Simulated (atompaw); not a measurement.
# PBEsol PAW (atompaw) dataset for copper, scalar-relativistic all-electron reference.

Cu, PAW, made with atompaw 4.2.0.5 (PBEsol, scalar-relativistic). Core [Ne], reference 3s2 3p6 3d10 4s1 4p0. Waves: 3s (bound): rc 1.15 bohr; 4s (bound): rc 1.45 bohr; 3p (bound): rc 0.90 bohr; 4p (bound, empty): rc 1.45 bohr; 3d (bound): rc 1.45 bohr; 3d channel at 4.95 Ry: rc 1.45 bohr. Local part: troulliermartins scheme with l = 3 at 0 Ry, radius 1.15 bohr. Core correction: smooth core density matched at 1.08 bohr. Augmentation charge: sinc compensation charge, radius 1.45 bohr; PAW radius 1.45 bohr; waves and projectors: custom polynom2 7 10 vanderbiltortho.

All-electron outer shells of the reference configuration (PBEsol, scalar-relativistic, ld1.x):

```
shell  level (eV)  outermost node (bohr)  outermost maximum (bohr)
   2s    -1061.45                   0.07                      0.20
   2p     -916.42                      –                      0.16
   3s     -114.40                   0.29                      0.61
   3p      -72.00                   0.26                      0.62
   3d       -5.06                      –                      0.60
   4s       -4.61                   0.89                      2.27
   4p       -0.64                   0.98                      3.56
```

**Question.** Does the generator finish with these settings?

**Answer.** Yes, a potential is produced.

**Question.** Is the overlap operator S = 1 + Σ q|β⟩⟨β| positive definite (Bessel basis up to 400 Ry)?

**Answer.** Yes: its lowest eigenvalue is 0.62 (p channel).

A Bessel basis up to 400 Ry misses an occupied level by 0.34 Ry, so cutoffs and ghosts were not judged.

The atompaw run behind this took 6.5 s of wall time on one thread (processor not recorded).
